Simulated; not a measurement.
Reaction (redistribution): `[CH3][SnH]([AlH2])[SiH3]` + `OB(Cl)CCl` → `O[B]([AlH2])CCl` + `[CH3][SnH]([SiH3])[Cl]`

Isolated molecules relaxed with PBE0-D4/def2-TZVP; ΔE leaves out vibrations. CCSD(T)/CBS is the MP2 limit (def2-TZVPP, def2-QZVPP) plus CCSD(T) − MP2 in def2-TZVPP, frozen cores. DFT in def2-TZVPP. B3LYP here is the variant with VWN-RPA as its local correlation; programs differ in this. def2 core potentials past Kr. For Sn outer-core shells are correlated without core-valence functions, which leaves a few kJ/mol of doubt a bond. One conformer a species, not always the lowest. Close contacts that the SMILES don't draw, and that count in the energies: Cl···Al 2.60 Å in `O[B]([AlH2])CCl`.

`[CH3][SnH]([AlH2])[SiH3]`:

Cartesian coordinates in Å:
```
C 1.421 -0.612 -1.448
Sn 0.446 0.457 0.152
Al -1.404 2.173 -0.676
Si -0.572 -1.292 1.742
H 2.140 -1.318 -1.033
H 0.681 -1.156 -2.034
H 1.945 0.089 -2.098
H 1.675 1.256 1.050
H -1.921 3.333 0.279
H -2.047 2.033 -2.124
H -1.175 -0.642 2.938
H 0.457 -2.264 2.205
H -1.645 -2.056 1.047
```

`OB(Cl)CCl`:

Cartesian coordinates in Å:
```
O 0.671 0.670 1.436
B 0.088 0.755 0.236
Cl -0.281 2.349 -0.413
C -0.294 -0.495 -0.644
Cl 0.146 -2.032 0.157
H 0.821 -0.255 1.681
H 0.217 -0.469 -1.608
H -1.366 -0.523 -0.844
```

`O[B]([AlH2])CCl`:

Cartesian coordinates in Å:
```
O 0.408 0.024 -2.030
B 0.169 -0.022 -0.700
Al 0.763 -1.073 1.083
C -0.915 1.031 -0.177
Cl -1.033 0.731 1.611
H 1.061 -0.614 -2.326
H 0.058 -2.444 1.495
H 2.034 -0.598 1.922
H -1.919 0.890 -0.582
H -0.626 2.077 -0.298
```

`[CH3][SnH]([SiH3])[Cl]`:

```xyz
11

C     0.361   -1.689   -0.994
Sn    0.505   -0.281    0.603
Si   -1.037    1.760    0.437
Cl    2.681    0.601    0.426
H     0.501   -1.174   -1.944
H    -0.617   -2.171   -0.982
H     1.138   -2.443   -0.873
H     0.480   -1.062    2.125
H    -2.456    1.328    0.549
H    -0.831    2.417   -0.879
H    -0.724    2.713    1.531
```

```json
{"level": "r2SCAN-D4", "ΔE (kJ/mol)": "63.1", "difference from CCSD(T)/CBS": "1.9"}
{"level": "B3LYP-D4", "ΔE (kJ/mol)": "60.6", "difference from CCSD(T)/CBS": "-0.6"}
{"level": "r2SCAN", "ΔE (kJ/mol)": "63.2", "difference from CCSD(T)/CBS": "2.0"}
{"level": "PBE0", "ΔE (kJ/mol)": "64.6", "difference from CCSD(T)/CBS": "3.4"}
{"level": "B3LYP", "ΔE (kJ/mol)": "62.4", "difference from CCSD(T)/CBS": "1.2"}
{"level": "MP2/def2-TZVPP", "ΔE (kJ/mol)": "72.7", "difference from CCSD(T)/CBS": "11.5"}
{"level": "SCS-MP2/def2-TZVPP", "ΔE (kJ/mol)": "66.6", "difference from CCSD(T)/CBS": "5.4"}
{"level": "HF/def2-QZVPP", "ΔE (kJ/mol)": "55.5", "difference from CCSD(T)/CBS": "-5.7"}
{"level": "MP2/CBS(def2)", "ΔE (kJ/mol)": "67.5", "difference from CCSD(T)/CBS": "6.3"}
{"level": "CCSD/CBS(def2)", "ΔE (kJ/mol)": "61.0", "difference from CCSD(T)/CBS": "-0.2"}
{"level": "CCSD(T)/CBS", "ΔE (kJ/mol)": "61.2", "difference from CCSD(T)/CBS": "0"}
```

Largest T1 diagnostic among the species: 0.013.

In def2-TZVPP, CCSD(T) changes the Hartree–Fock value by +8.6 kJ/mol (the triples alone add +0.2 kJ/mol) and MP2 changes it by +15.0 kJ/mol.

CCSD(T)/CBS has its own doubt, a few kJ/mol and more with outer-core shells, so smaller differences from it don't rank the levels.

Wall-clock times of runs on species here (8 to 13 atoms): PBE0-D4/def2-TZVPP single point (4 runs), 2.2 to 5.5 s each; r2SCAN-D4/def2-TZVPP single point (4 runs), 3.1 to 8.5 s each; B3LYP-D4/def2-TZVPP single point (4 runs), 3.9 to 8 s each; PBE0-D4/def2-TZVP relaxation (4 runs), 22 to 53 s each; CCSD(T)/def2-TZVPP single point (4 runs), 62 s to 4.6 min each; PBE0-D4/def2-TZVP vibrational analysis (3 runs), 3 to 3.9 min each. They ran on 2 to 4 threads of Arm Neoverse V1 or Intel Xeon Platinum 8488C (where recorded). Some hosts were shared with other jobs. The program was a development build.
